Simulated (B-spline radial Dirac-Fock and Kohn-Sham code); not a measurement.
**The M4-N45N45 Auger spectrum of Cf³⁺**

System: the Cf³⁺ ion, configuration 1s2 2s2 2p6 3s2 3p6 3d10 4s2 4p6 4d10 4f14 5s2 5p6 5d10 5f8 6s2 6p6 7s1 (not the ground configuration).

Input file task.json (cfg lists n, l and occupation; rrms is the nuclear radius in fm):

```json
{"items": [{
  "Z": 98,
  "q": 3,
  "cfg": [[1, 0, 2], [2, 0, 2], [2, 1, 6], [3, 0, 2], [3, 1, 6], [3, 2, 10], [4, 0, 2], [4, 1, 6], [4, 2, 10], [4, 3, 14], [5, 0, 2], [5, 1, 6], [5, 2, 10], [5, 3, 8], [6, 0, 2], [6, 1, 6], [7, 0, 1]],
  "A": 251,
  "rrms": 5.8435,
  "do": ["binding", "quiet", "double"]
}]}
```

Command: `python xray_run.py task.json out`

Calculated with a radial atomic solver, using ΔSCF Dirac-Fock with Breit, self-energy and vacuum polarisation, finite nucleus, configuration average. The two-hole levels come from diagonalising the Coulomb interaction among the jj configurations; intensities are independent-particle Coulomb rates. Kinetic energies are from the vacuum level. Correlation and solid-state effects are left out. Open outer shells are spectators and are not coupled to the holes.

```
kinetic energy (eV)  J  leading jj holes (weight)  leading LS term (weight)
             2395.5  0                N4N4 (0.99)                ³P0 (0.53)
             2408.5  2                N4N4 (1.00)                ³F2 (0.63)
             2463.0  4                N4N5 (1.00)                ¹G4 (0.85)
             2463.9  1                N4N5 (1.00)                ³P1 (1.00)
             2466.1  2                N4N5 (1.00)                ³P2 (0.51)
             2471.3  3                N4N5 (1.00)                ³F3 (1.00)
             2514.4  0                N5N5 (0.99)                ¹S0 (0.53)
             2525.3  2                N5N5 (1.00)                ¹D2 (0.49)
             2529.9  4                N5N5 (1.00)                ³F4 (0.85)
```

The intensity is shared as follows: 2463.0 eV 28.8 %, 2408.5 eV 25.7 %, 2471.3 eV 14.3 %, 2466.1 eV 13.2 %, 2463.9 eV 8.9 %, 2395.5 eV 8.4 %, 2525.3 eV 0.4 %, 2529.9 eV 0.1 %, 2514.4 eV 0.1 %.

The strongest line, by its leading LS label ¹G4, lies at 2463.0 eV. The mean weight of the leading component is 1.00 in jj and 0.71 in LS coupling, so jj labels describe these levels better.
